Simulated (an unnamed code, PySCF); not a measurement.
This PySCF input computes a CCSD(T)/cc-pVDZ energy:

```python
from pyscf import gto, scf, mp, cc as ccmod

mol = gto.M(
    atom='''
    N    -0.99925183   -0.58404635    0.01476071
    N     0.98020722   -0.61545350    0.01558941
    O    -1.20182693    0.54398221   -0.01378481
    O     1.21849096    0.50558016   -0.01277155
    ''',
    basis='cc-pvdz',
    charge=0,
    spin=0,
    verbose=4,
)

mf = scf.RHF(mol)
mf.conv_tol = 1e-10
mf.max_cycle = 100
mf.kernel()
mp2 = mp.MP2(mf, frozen=4).run()
cc = ccmod.CCSD(mf, frozen=4)
cc.max_cycle = 100
cc.kernel()
et = cc.ccsd_t()
print(f'E(CCSD(T)) = {cc.e_tot + et:.9f}')
```

**Question.** Write an input for the same energy in the unnamed code and say what it gives.

**Answer.** 
Unnamed-code input:
```yaml
crystal:
  periodic: [false, false, false]
  atoms:
    - {symbol: N, position_ang: [-0.99925183, -0.58404635, 0.01476071]}
    - {symbol: N, position_ang: [0.98020722, -0.61545350, 0.01558941]}
    - {symbol: O, position_ang: [-1.20182693, 0.54398221, -0.01378481]}
    - {symbol: O, position_ang: [1.21849096, 0.50558016, -0.01277155]}
basis:
  gaussian:
    orbitals: cc-pVDZ
magnetization: {spin_polarized: false}
correlation: {method: ccsd_t, electrons: outside_noble_gas}
```
It gives -259.19065 Eh, and PySCF -259.19066 Eh, a difference of 0.01 mEh.
